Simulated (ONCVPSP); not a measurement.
**Pa: excitation energies, all-electron against ONCV**

- Element: Pa
- Generator: ONCVPSP 4.0.1
- Type: optimised norm-conserving Vanderbilt (ONCV)
- Functional: LDA (Perdew-Wang 92)
- Relativity: fully relativistic
- Frozen core: [Xe] 4f14 5d10
- Valence charge: 13
- Reference configuration: 5f2 6s2 6p6 6d1.5 7s1.5
- Partial waves: 6s+7s: rc 2.70 bohr, ncon 3, nbas 7, qcut 3.3 1/bohr, 2 projectors; 6p: rc 2.95 bohr, ncon 3, nbas 8, qcut 5.5 1/bohr, 2 projectors, debl 2.8 Ha; 6d: rc 4.00 bohr, ncon 4, nbas 9, qcut 4.3 1/bohr, 3 projectors, debl 2.2 Ha; 5f: rc 1.45 bohr, ncon 4, nbas 8, qcut 7.6 1/bohr, 2 projectors, debl 2.6 Ha
- Local potential: polynomial inside 1.05 bohr (lpopt 3, dvloc0 -1 Ha)
- Core correction: Teter function fitted to the true core (icmod 2), fcfact 0.6

Open shells are filled in proportion to 2j + 1.

Energies are relative to the spin-unpolarised reference configuration 5f2 6s2 6p6 6d1.5 7s1.5; without spin polarisation the order of configurations can differ from experiment. Not all tests gave a result: 1 of 4 tests not solved or not reliable.

```tsv
valence configuration	charge	ΔE all-electron (eV)	error AE − PS (meV)
5f2 6s2 6p6 6d1 7s2	0	-0.922	-2.7
5f2 6s2 6p6 6d1 7s1	+1	5.881	+0.3
5f3 6s2 6p6 6d1 7s0	+1	8.157	+28
```

Note: ghosts flagged at negative energy: s at -157.0 eV, p3/2 at -47.6 eV, f7/2 at -2755.6 eV, f5/2 at -263.5 eV, p1/2 at -3.5 eV; GHOST(+) flagged for d5/2 at 97.4 eV, d3/2 at 110.6 eV. A true bound ghost makes a file unfit for plane-wave use.

The ONCVPSP run behind this took 12 s on one thread (processor not recorded). Command: `oncvpspr.x < Pa.dat > Pa.out`.
